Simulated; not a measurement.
Task: Valence configurations of Th (all share [Rn]). Calculated with a radial shooting solver on a logarithmic mesh with Libxc functionals: scalar-relativistic Kohn-Sham, r2SCAN, spin-unpolarised, spherical densities, finite nucleus; meta-GGA in the generalised Kohn-Sham scheme; Fermi nuclear charge, rms radius 5.7848 fm. Order these by energy: 5f0.5 6d1.5 7s2; 6d2 7s1 7p1; 6d3 7s1; 6d2 7s2; 5f1 6d1 7s2; 6d2 7p2; 6d1 7s2 7p1; 5f1 6d1 7s1 7p1; 5f1 6d2 7s1.

Result: From the lowest, in eV above it: 5f0.5 6d1.5 7s2 0.000; 6d2 7s2 0.002; 5f1 6d1 7s2 0.446; 6d3 7s1 1.524; 6d1 7s2 7p1 2.295; 5f1 6d2 7s1 2.331; 6d2 7s1 7p1 3.393; 5f1 6d1 7s1 7p1 3.506; 6d2 7p2 6.727. NIST lists [Rn] 6d2 7s2 as the ground configuration; this level of theory puts 5f0.5 6d1.5 7s2 lower, by 0.002 eV. The energies are those of spherical spin-averaged densities, not of single terms. No valid solution was reached for [Rn] 5f1.5 6d0.5 7s2.

Cost: 10 timed runs behind this (1 unconverged or failed) lasted 0.15 to 1.1 s of wall time each (median 0.16 s), on one thread (processor not recorded).
